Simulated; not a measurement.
Worked example: the barrier

An elementary step of C₃H₁₀Si, closed shell (C₃H₆ (C=CC) + SiH₄ → C₃H₁₀Si (CCC[SiH3]); bonds formed: Si1–C6, H2–C7; bonds broken: Si1–H2). “Start” is the structure reached by relaxing down from the saddle towards the reactants; PBE0-D4/def2-TZVP structures. The saddle:

| atom | x (Å) | y (Å) | z (Å) |
| --- | --- | --- | --- |
| Si1 | -1.3198 | -0.8763 | 0.4252 |
| H2 | -1.2245 | 0.6055 | -0.1358 |
| H3 | -0.7898 | -1.3196 | -0.9210 |
| H4 | -2.4419 | -1.8953 | 0.5070 |
| H5 | -1.5366 | -0.2682 | 1.7851 |
| C6 | 0.7354 | -0.5367 | 0.8494 |
| C7 | 0.4350 | 0.6852 | 0.2253 |
| C8 | 0.8548 | 0.9404 | -1.1802 |
| H9 | 0.8473 | -0.5687 | 1.9249 |
| H10 | 1.3170 | -1.2627 | 0.2928 |
| H11 | 0.2024 | 1.5374 | 0.8565 |
| H12 | 0.3946 | 1.8365 | -1.5967 |
| H13 | 1.9425 | 1.0452 | -1.2328 |
| H14 | 0.5837 | 0.0775 | -1.7997 |

Basis: def2-TZVPP and def2-QZVPP; cores frozen in the correlated methods.

Energies in eV:

| quantity | saddle | start |
| --- | --- | --- |
| Hartree–Fock, triple zeta (X = 3) | -11109.35763 | -11112.49198 |
| Hartree–Fock, quadruple zeta (X = 4) | -11109.76347 | -11112.89829 |
| MP2 correlation, X = 3 | -18.81568 | -17.85726 |
| MP2 correlation, X = 4 | -19.97065 | -18.99321 |
| CCSD(T) correlation, X = 3 | -21.18397 | -20.30328 |

Task: Work out the barrier at the basis limit: extrapolate Hartree–Fock as E(X) = E∞ + A exp(−7.88 √X) and the MP2 correlation as E(X) = E∞ + B X^−2.97 (the exponents that Neese and Valeev fitted for def2-TZVPP and QZVPP), then add CCSD(T) − MP2 in triple zeta.

Result: Each step is linear, so take the differences first (saddle − start): Hartree–Fock 3.13435 (X = 3) and 3.13482 (X = 4); MP2 correlation -0.95842 and -0.97744; CCSD(T) correlation -0.88069.
Two points give E∞ = E(4) + w [E(4) − E(3)], with w = 1/(exp(7.88 (2 − √3)) − 1) = 0.1377 for Hartree–Fock and w = 1/((4/3)^2.97 − 1) = 0.7407 for the correlation.
Hartree–Fock: 3.13482 + 0.1377 × 0.00047 = 3.1349 eV.
MP2 correlation: -0.97744 + 0.7407 × (-0.01902) = -0.9915 eV.
CCSD(T) − MP2: -0.88069 − (-0.95842) = 0.0777 eV.
Sum: 3.1349 + (-0.9915) + 0.0777 = 2.2211 eV, or 51.22 kcal/mol. Plain CCSD(T) in triple zeta gives 2.2537 eV, so the larger basis shifts the result by -0.0326 eV.

The T1 diagnostic stays at or below 0.018.

For scale, one of the runs: CCSD(T)/def2-TZVPP, 275 basis functions (an equivalent command: `dft run in.yaml --threads 4`). Hardware: 4 CPU threads, shared host. Wall time 2.8 min; peak host memory 7.4 GiB.
